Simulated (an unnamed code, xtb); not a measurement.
**Relative energy of two structures of CH3ClFMoNO**

We compare I, `C[N]=[Mo@](=[O])([F])[Cl]`, a singlet, with II, a singlet given by its coordinates. Both are isolated molecules in the gas phase, relaxed with PBE0-D4/def2-SVP.

I (Å):

```yaml
atoms:
  - { symbol: C, position_ang: [0.0222, -1.1323, 0.9271] }
  - { symbol: Cl, position_ang: [-1.8498, 2.1998, -1.2726] }
  - { symbol: F, position_ang: [1.6373, 2.0457, -1.2133] }
  - { symbol: Mo, position_ang: [0.0978, 1.0128, -1.2151] }
  - { symbol: N, position_ang: [0.0767, 0.0979, 0.2275] }
  - { symbol: O, position_ang: [0.1095, -0.1052, -2.4504] }
  - { symbol: H, position_ang: [0.0188, -1.9911, 0.2321] }
  - { symbol: H, position_ang: [-0.8931, -1.1695, 1.5416] }
  - { symbol: H, position_ang: [0.8881, -1.2203, 1.6041] }
```

II (Å):

```xyz
9

C    -0.4443   -0.4726    0.8684
Cl   -1.7138    1.9730   -0.4094
F     1.4780    1.8711   -0.9075
Mo    0.1008    0.6295   -0.8278
N     0.8626   -0.6238    0.4419
O    -0.3228   -0.3044   -2.1250
H     1.2045   -1.5307    0.1245
H    -1.1878   -1.2575    0.6648
H    -0.6286    0.1145    1.7771
```

Close contacts (Å): C1–Mo4 2.09, C1–N5 1.38, Cl2–Mo4 2.30, F3–Mo4 1.86, Mo4–N5 1.94, Mo4–O6 1.65, C1–H8 1.10, C1–H9 1.10, Mo4–H7 2.61, N5–H7 1.02.

Q: Which of the two would you expect CCSD(T)/def2-SVP + ΔMP2/def2-TZVPP electronic energies to favour?

A: Structure I; the calculation gives E(II) − E(I) = +13.4 kcal/mol.

How the difference moves with the method:

```
                             level          geometry  E(II) − E(I) (kcal/mol)  departure from the last row (kcal/mol)  job, with rough time for the two
                          GFN2-xTB          GFN2-xTB                      +9.3                                    −4.1                      optimisation
                         HF/STO-3G          GFN2-xTB                     +18.2                                    +4.8               single point, 1.4 s
                r2SCAN-D4/def2-SVP          GFN2-xTB                     +22.1                                    +8.7               single point, 4.1 s
                  PBE0-D4/def2-SVP  PBE0-D4/def2-SVP                     +13.7                                    +0.3                optimisation, 97 s
                       HF/def2-SVP  PBE0-D4/def2-SVP                      +9.3                                    −4.2           part of the CCSD(T) run
                      MP2/def2-SVP  PBE0-D4/def2-SVP                     +32.7                                   +19.3           part of the CCSD(T) run
                  CCSD(T)/def2-SVP  PBE0-D4/def2-SVP                     +18.7                                    +5.2                      single point
CCSD(T)/def2-SVP + ΔMP2/def2-TZVPP  PBE0-D4/def2-SVP                     +13.4                                                        single point, 65 s
```

The levels shown agree on the order. The largest departure from CCSD(T)/def2-SVP + ΔMP2/def2-TZVPP is that of MP2/def2-SVP, 19.3 kcal/mol. The last row adds to CCSD(T) the change of the MP2 difference between the two basis sets, here −5.2 kcal/mol, a large step that makes the value less sure.

With thermal terms from frequencies at re-optimised GFN2-xTB minima (ideal gas, soft modes damped towards free rotors, one conformer each, 298.15 K, 1 atm): on the last row, ΔE + ΔZPE = +12.7, ΔH = +12.5, ΔG = +13.4 kcal/mol.

The T1 diagnostic of structures I and II is large, so the coupled-cluster value is less sure. The correlated steps freeze 9 core orbitals. Atoms past krypton carry core potentials in the def2 sets, other sets are all-electron and non-relativistic, and no spin–orbit term is included. Mirror images aren't counted in ΔG. Run with the unnamed code, xtb 6.7.1; the last row on 2 threads of Intel(R) Xeon(R) Platinum 8488C (Sapphire Rapids) on a shared host.
